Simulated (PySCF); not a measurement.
Ce(Cp)(COT) at several levels of theory

Computed with PySCF 2.14.0 (density fitting, no spin-orbit coupling) at the geometry relaxed with r2SCAN:

```xyz
27
Ce(Cp)(COT) (singlet in the valence; each metal's 4f electrons, 1 of them, lie in its core potential, out of spins and levels)
Ce    0.0006    0.0000    0.0756
C     1.2088    0.0000    2.6310
C     0.3733    1.1499    2.6306
C    -0.9784    0.7107    2.6300
C    -0.9784   -0.7107    2.6300
C     0.3733   -1.1499    2.6306
H     2.3009    0.0000    2.6658
H     0.7108    2.1885    2.6653
H    -1.8619    1.3526    2.6638
H    -1.8619   -1.3526    2.6638
H     0.7108   -2.1885    2.6653
C     1.8566    0.0000   -1.8870
C     1.3129   -1.3128   -1.8869
C     0.0001   -1.8565   -1.8863
C    -1.3127   -1.3128   -1.8858
C    -1.8563    0.0000   -1.8857
C    -1.3127    1.3128   -1.8858
C     0.0001    1.8565   -1.8863
C     1.3129    1.3128   -1.8869
H     2.9503    0.0000   -1.8273
H     2.0863   -2.0861   -1.8270
H     0.0002   -2.9501   -1.8260
H    -2.0860   -2.0861   -1.8252
H    -2.9499    0.0000   -1.8248
H    -2.0860    2.0861   -1.8252
H     0.0002    2.9501   -1.8260
H     2.0863    2.0861   -1.8270
```

```tsv
level	basis	state	HOMO (eV)	gap (eV)	charge on Ce1 (e)	population of f-type functions on Ce1 (polarisation alone where 4f lies in the core)	dipole about the centre of mass (D)	largest force component (eV/Å)
r2SCAN	Ce lcecp-1-SVP with ECP47, C def2-SVP, H def2-SVP	singlet	-5.00	3.48	0.79	0.05	1.24	0.01
B3LYP	the same	singlet	-5.45	4.36	0.64	0.06	1.17	0.19
```

In the lcecp rows the 4f levels are missing from HOMO and gap, and the state counts the valence alone.

Charges are Mulliken's, which hang on the basis. The relaxation used the grid (50, 194), these runs (75, 302) or, all-electron (x2c bases, spin-free X2C Hamiltonian), (99, 590).

Question: A further run in the first row's basis gives HOMO (eV) -4.95, gap (eV) 3.17, charge on Ce1 (e) 0.58, population of f-type functions on Ce1 (polarisation alone where 4f lies in the core) 0.06, dipole about the centre of mass (D) 1.04, largest force component (eV/Å) 0.26. Which level was it?
A. BP86
B. PBE0
C. revPBE

Answer: A. The others give HOMO -5.68 eV (PBE0); -4.79 eV (revPBE).

In the first row's basis the gap widens with exact exchange: 3.2 to 3.5 eV for BP86, revPBE, r2SCAN (none); 4.4 to 4.8 eV for B3LYP, PBE0 (a fixed share).

No frequency check is given that shows the relaxed geometry to be a minimum. An lcecp potential fixes the number of 4f electrons, so in runs with it no electron can move into or out of that shell.

Timing: 5 timed runs behind this (inputs of 27 atoms) took 26 to 38 s of wall time each (median 32 s), on 8 threads of Arm Neoverse V1. The hosts were shared, so the times are rough.
